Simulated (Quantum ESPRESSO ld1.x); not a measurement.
Problem. The mean radii <r> (bohr) of the occupied orbitals of an atom or ion are listed with their occupations. Method: Dirac Kohn-Sham, LDA (Slater exchange, Perdew-Wang correlation), spin-unpolarised, spherical densities, point nucleus; computed with ld1.x of Quantum ESPRESSO 7.5.

| orbital | occ. | <r> |
|---|---|---|
| 1s1/2 | 2 | 0.01504 |
| 2s1/2 | 2 | 0.06252 |
| 2p1/2 | 2 | 0.05104 |
| 2p3/2 | 4 | 0.06047 |
| 3s1/2 | 2 | 0.1626 |
| 3p1/2 | 2 | 0.1533 |
| 3p3/2 | 4 | 0.1704 |
| 3d3/2 | 4 | 0.1475 |
| 3d5/2 | 6 | 0.1527 |
| 4s1/2 | 2 | 0.3566 |
| 4p1/2 | 2 | 0.3564 |
| 4p3/2 | 4 | 0.3919 |
| 4d3/2 | 4 | 0.3926 |
| 4d5/2 | 6 | 0.4036 |
| 4f5/2 | 6 | 0.4044 |
| 4f7/2 | 8 | 0.4102 |
| 5s1/2 | 2 | 0.7688 |
| 5p1/2 | 2 | 0.8106 |
| 5p3/2 | 4 | 0.8955 |
| 5d3/2 | 4 | 1.057 |
| 5d5/2 | 6 | 1.092 |
| 6s1/2 | 2 | 1.836 |
| 6p1/2 | 1.66667 | 2.145 |
| 6p3/2 | 3.33333 | 2.434 |

Name the element and its charge. Open shells, if any, are shared by 2j + 1.

Solution. Z = 86, radon, charge +1: Rn+ in [Hg] 6p5. The 1s radius gives Z: for a bare nucleus <r> = (2 gamma + 1)/(2Z) with gamma = sqrt(1 - (Z/c)^2), 0.01487 bohr for Z = 86, and screening makes it slightly larger (0.01504 here). The occupations add up to 85, and the charge is Z minus that.

Timing: the run behind this needed 0.9 s (wall time) on one thread (processor not recorded).
